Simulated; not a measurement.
## Nudged elastic band run: Cl₃Ge₂H₅O

Input:

```yaml
crystal:
  periodic: [false, false, false]
  atoms:
    - { symbol: Ge, position_ang: [-0.16144, -0.298817, 0.394429] }
    - { symbol: Ge, position_ang: [0.084876, -0.298872, 2.828695] }
    - { symbol: H, position_ang: [-0.59171, -1.60992, 3.300481] }
    - { symbol: H, position_ang: [1.587891, -0.295311, 3.164779] }
    - { symbol: H, position_ang: [-0.653895, 0.934095, 3.390323] }
    - { symbol: Cl, position_ang: [1.582733, -1.018703, -0.701255] }
    - { symbol: Cl, position_ang: [-0.573143, 1.714032, -0.458986] }
    - { symbol: O, position_ang: [-1.560629, -1.32193, -0.036962] }
    - { symbol: H, position_ang: [-1.660279, -1.409069, -1.0057] }
    - { symbol: Cl, position_ang: [1.986682, 2.706426, 1.791028] }
    - { symbol: H, position_ang: [1.056215, 2.629669, 0.868468] }
basis:
  gaussian: { orbitals: def2-SVP }
hamiltonian:
  xc: pbe
neb:
  order_check: false
  images: 7
  f_tol: 0.5
  max_iterations: 60
  final_atoms:
    - { symbol: Ge, position_ang: [0.41231649, -0.02568184, -0.96755211] }
    - { symbol: Ge, position_ang: [-0.08306764, 0.48262781, 3.5564139] }
    - { symbol: H, position_ang: [-1.0702294, 0.22737113, 2.37702923] }
    - { symbol: H, position_ang: [1.13763448, -0.45346073, 3.40209395] }
    - { symbol: H, position_ang: [-0.83605266, 0.17547547, 4.87334796] }
    - { symbol: Cl, position_ang: [1.47851797, -1.14538283, -2.45039656] }
    - { symbol: Cl, position_ang: [-1.05066091, 1.2351592, -1.92886816] }
    - { symbol: O, position_ang: [-0.34063915, -1.21191018, 0.10685345] }
    - { symbol: H, position_ang: [-0.67050871, -0.7749323, 0.92350831] }
    - { symbol: Cl, position_ang: [1.76797403, 1.25730465, 0.13322104] }
    - { symbol: H, position_ang: [0.3520165, 1.96502963, 3.509649] }
  initial_path:
    images:
      - { positions_ang: [[-0.16144, -0.298817, 0.394429], [0.084876, -0.298872, 2.828695], [-0.59171, -1.60992, 3.300481], [1.587891, -0.295311, 3.164779], [-0.653895, 0.934095, 3.390323], [1.582733, -1.018703, -0.701255], [-0.573143, 1.714032, -0.458986], [-1.560629, -1.32193, -0.036962], [-1.660279, -1.409069, -1.0057], [1.986682, 2.706426, 1.791028], [1.056215, 2.629669, 0.868468]] }
      - { positions_ang: [[-0.13710198, -0.20500851, 0.29568709], [0.0831113, -0.24749849, 2.80665718], [-0.7666333, -1.34601799, 3.30085047], [1.48351628, -0.50094707, 3.15848524], [-0.3817565, 1.02461993, 3.37454969], [1.68416259, -0.73425663, -0.73740634], [-0.7143745, 1.76842276, -0.48717101], [-1.40390951, -1.32333422, -0.18617193], [-1.58271762, -1.51665205, -0.72153615], [1.81649714, 2.53351163, 1.55471863], [1.01650711, 2.27876062, 1.17663713]] }
      - { positions_ang: [[-0.11276397, -0.11120001, 0.19694518], [0.0813466, -0.19612499, 2.78461937], [-0.9415566, -1.08211597, 3.30121994], [1.37914156, -0.70658314, 3.15219148], [-0.109618, 1.11514486, 3.35877638], [1.78559218, -0.44981025, -0.77355769], [-0.855606, 1.82281353, -0.51535602], [-1.24719003, -1.32473843, -0.33538187], [-1.50515625, -1.62423509, -0.43737229], [1.64631229, 2.36059726, 1.31840925], [0.97679922, 1.92785224, 1.48480626]] }
      - { positions_ang: [[-0.08842595, -0.01739152, 0.09820327], [0.07958191, -0.14475148, 2.76258155], [-1.11647991, -0.81821396, 3.30158941], [1.27476684, -0.91221922, 3.14589771], [0.1625205, 1.2056698, 3.34300308], [1.88702177, -0.16536388, -0.80970903], [-0.99683751, 1.87720429, -0.54354103], [-1.09047054, -1.32614265, -0.4845918], [-1.42759487, -1.73181814, -0.15320844], [1.47612743, 2.18768289, 1.08209988], [0.93709133, 1.57694386, 1.79297539]] }
      - { positions_ang: [[-0.06408794, 0.07641698, -0.00053864], [0.07781721, -0.09337797, 2.74054374], [-1.29140321, -0.55431194, 3.30195888], [1.17039213, -1.11785529, 3.13960395], [0.43465899, 1.29619473, 3.32722977], [1.98845136, 0.11908249, -0.84586037], [-1.13806901, 1.93159506, -0.57172603], [-0.93375106, -1.32754686, -0.63380173], [-1.35003349, -1.83940119, 0.13095541], [1.30594258, 2.01476851, 0.84579051], [0.89738344, 1.22603548, 2.10114452]] }
      - { positions_ang: [[0.05501317, 0.05089227, -0.24229201], [0.037596, 0.05062347, 2.94451128], [-1.23610976, -0.35889118, 3.07072647], [1.16220272, -0.95175665, 3.20522645], [0.11698108, 1.01601491, 3.71375931], [1.86096802, -0.19703384, -1.24699442], [-1.11621699, 1.75748609, -0.91101157], [-0.78547308, -1.29863769, -0.44863794], [-1.1801523, -1.57328397, 0.32909364], [1.42145044, 1.82540255, 0.66764814], [0.7610417, 1.41078402, 2.45327064]] }
      - { positions_ang: [[0.17411428, 0.02536757, -0.48404537], [-0.00262522, 0.19462492, 3.14847882], [-1.1808163, -0.16347041, 2.83949406], [1.15401331, -0.78565801, 3.27084895], [-0.20069683, 0.7358351, 4.10028886], [1.73348467, -0.51315017, -1.64812847], [-1.09436496, 1.58337713, -1.2502971], [-0.6371951, -1.26972852, -0.26347414], [-1.0102711, -1.30716674, 0.52723186], [1.5369583, 1.63603658, 0.48950577], [0.62469997, 1.59553256, 2.80539676]] }
      - { positions_ang: [[0.29321538, -0.00015714, -0.72579874], [-0.04284643, 0.33862637, 3.35244636], [-1.12552285, 0.03195036, 2.60826164], [1.1458239, -0.61955937, 3.33647145], [-0.51837475, 0.45565528, 4.48681841], [1.60600132, -0.8292665, -2.04926252], [-1.07251294, 1.40926816, -1.58958263], [-0.48891713, -1.24081935, -0.07831035], [-0.84038991, -1.04104952, 0.72537008], [1.65246616, 1.44667062, 0.31136341], [0.48835824, 1.78028109, 3.15752288]] }
      - { positions_ang: [[0.41231649, -0.02568184, -0.96755211], [-0.08306764, 0.48262781, 3.5564139], [-1.0702294, 0.22737113, 2.37702923], [1.13763448, -0.45346073, 3.40209395], [-0.83605266, 0.17547547, 4.87334796], [1.47851797, -1.14538283, -2.45039656], [-1.05066091, 1.2351592, -1.92886816], [-0.34063915, -1.21191018, 0.10685345], [-0.67050871, -0.7749323, 0.92350831], [1.76797403, 1.25730465, 0.13322104], [0.3520165, 1.96502963, 3.509649]] }
```

Command:

```bash
$ dft run input.yaml --threads 4 --pin off --max-ram 5120MiB --backend cpu --events-out ev --progress --plain --runs-dir out
```

Output, in part (warnings, iteration lines, the closing report on the highest movable image, with atoms numbered from 0):

```
NEB end point (image 0): max|allowed force component| = 1.628e-2 eV/Å (the criterion of neb.relax_end_points is 1.000e-1)
NEB end point (image 8): max|allowed force component| = 2.269e-2 eV/Å (the criterion of neb.relax_end_points is 1.000e-1)
NEB iter   1: max|band force component| = 2.516e2 eV/Å  barrier→ = 55.9511 eV  barrier← = 56.0895 eV  Δτ_max = 0.2000 Å  (273 SCF iters)
NEB iter   2: max|band force component| = 2.377e1 eV/Å  barrier→ = 5.0932 eV  barrier← = 5.2317 eV  Δτ_max = 0.2000 Å  (226 SCF iters)
NEB iter   3: max|band force component| = 1.964e1 eV/Å  barrier→ = 3.4143 eV  barrier← = 3.5527 eV  Δτ_max = 0.2000 Å  (220 SCF iters)
NEB iter   4: max|band force component| = 7.435e0 eV/Å  barrier→ = 1.5934 eV  barrier← = 1.7318 eV  Δτ_max = 0.2000 Å  (218 SCF iters)
NEB iter   5: max|band force component| = 3.951e0 eV/Å  barrier→ = 1.5256 eV  barrier← = 1.6640 eV  Δτ_max = 0.2000 Å  (211 SCF iters)
NEB iter   6: max|band force component| = 1.094e1 eV/Å  barrier→ = 2.3281 eV  barrier← = 2.4665 eV  Δτ_max = 0.1015 Å  (201 SCF iters)
NEB iter   7: max|band force component| = 1.072e0 eV/Å  barrier→ = 1.4110 eV  barrier← = 1.5494 eV  Δτ_max = 0.1996 Å  (196 SCF iters)
NEB iter   8: max|band force component| = 2.044e0 eV/Å  barrier→ = 1.2536 eV  barrier← = 1.3920 eV  Δτ_max = 0.0995 Å  (198 SCF iters)
NEB iter   9: max|band force component| = 5.945e-1 eV/Å  barrier→ = 1.1953 eV  barrier← = 1.3337 eV  CI = image 4  Δτ_max = 0.1994 Å  (193 SCF iters)
NEB iter  10: max|band force component| = 9.480e-1 eV/Å  barrier→ = 1.4143 eV  barrier← = 1.5527 eV  CI = image 4  Δτ_max = 0.1011 Å  (202 SCF iters)
NEB iter  11: max|band force component| = 9.535e-1 eV/Å  barrier→ = 1.6563 eV  barrier← = 1.7947 eV  CI = image 4  Δτ_max = 0.1023 Å  (202 SCF iters)
NEB iter  12: max|band force component| = 8.361e-1 eV/Å  barrier→ = 1.7679 eV  barrier← = 1.9063 eV  CI = image 4  Δτ_max = 0.1019 Å  (193 SCF iters)
NEB iter  13: max|band force component| = 6.492e-1 eV/Å  barrier→ = 1.8922 eV  barrier← = 2.0306 eV  CI = image 4  Δτ_max = 0.1023 Å  (204 SCF iters)
NEB iter  14: max|band force component| = 7.822e-1 eV/Å  barrier→ = 1.9804 eV  barrier← = 2.1188 eV  CI = image 4  Δτ_max = 0.1032 Å  (196 SCF iters)
NEB iter  15: max|band force component| = 8.094e-1 eV/Å  barrier→ = 1.9946 eV  barrier← = 2.1330 eV  CI = image 4  Δτ_max = 0.1012 Å  (191 SCF iters)
NEB iter  16: max|band force component| = 5.881e-1 eV/Å  barrier→ = 1.9830 eV  barrier← = 2.1214 eV  CI = image 4  Δτ_max = 0.1016 Å  (191 SCF iters)
NEB iter  17: max|band force component| = 4.251e-1 eV/Å  barrier→ = 1.9764 eV  barrier← = 2.1148 eV  CI = image 4  Δτ_max = 0.0000 Å  (397 SCF iters)
Total energy: -152671.97225880 eV, -5610.5914957312 hartree
Atom 0 at     0.252110     0.347604     0.055433 Å, force    -0.005854    -0.009022     0.025031 eV/Å
Atom 1 at     0.102497    -0.108161     2.820461 Å, force    -0.019991    -0.015438    -0.034549 eV/Å
Atom 2 at    -1.436295    -0.274672     2.772320 Å, force     0.022517    -0.001656     0.005534 eV/Å
Atom 3 at     0.843336    -1.456623     2.917947 Å, force     0.008964    -0.000287    -0.009529 eV/Å
Atom 4 at     0.476457     0.821407     4.012292 Å, force     0.015401     0.005535    -0.008187 eV/Å
Atom 5 at     1.906897    -0.049772    -1.271884 Å, force     0.014082    -0.021320     0.027401 eV/Å
Atom 6 at    -1.472126     1.459031    -0.663201 Å, force    -0.011332    -0.002379    -0.013208 eV/Å
Atom 7 at    -0.400898    -1.347581     0.142491 Å, force    -0.022241     0.042807     0.019525 eV/Å
Atom 8 at    -1.376016    -1.302540     0.223812 Å, force     0.017576     0.001076    -0.002137 eV/Å
Atom 9 at     1.390288     2.491537     0.833226 Å, force     0.018881     0.070760    -0.010745 eV/Å
Atom 10 at     0.811050     1.151370     1.692403 Å, force    -0.038004    -0.070074     0.000864 eV/Å
Dipole moment:    -0.338588    -0.294144     0.440399 e Å
```

The forces met the threshold. The threshold of 0.5 eV/Å is loose, so the images may lie well off the minimum-energy path. Neighbouring images differ by up to 1.5 eV, so the band resolves the path poorly. The order of the point at the top wasn't checked. The orbitals stay closed-shell, which can raise the energy where a bond breaks towards radicals; this wasn't checked here.

Final band (atoms are numbered from 1 in the order of the input):

| image | path coordinate (Å) | energy (kcal/mol) | Ge1–Ge2 (Å) | Cl10–H11 (Å) | Ge1–Cl10 (Å) |
| --- | --- | --- | --- | --- | --- |
| 0 | 0.00 | 0.0 | 2.45 | 1.31 | 3.95 |
| 1 | 1.74 | 0.7 | 2.44 | 1.31 | 3.93 |
| 2 | 3.48 | 4.0 | 2.43 | 1.33 | 4.14 |
| 3 | 5.22 | 10.2 | 2.45 | 1.30 | 3.58 |
| 4 | 6.96 | 45.6 | 2.81 | 1.69 | 2.55 |
| 5 | 8.32 | 12.2 | 3.62 | 2.30 | 2.20 |
| 6 | 9.68 | -1.5 | 4.30 | 2.76 | 2.15 |
| 7 | 11.04 | -2.9 | 4.60 | 3.35 | 2.16 |
| 8 | 12.40 | -3.2 | 4.58 | 3.73 | 2.17 |

The run took 2.3 min on 4 threads of Intel(R) Xeon(R) 6975P-C (Granite Rapids), on a shared host, peak memory 0.28 GiB.
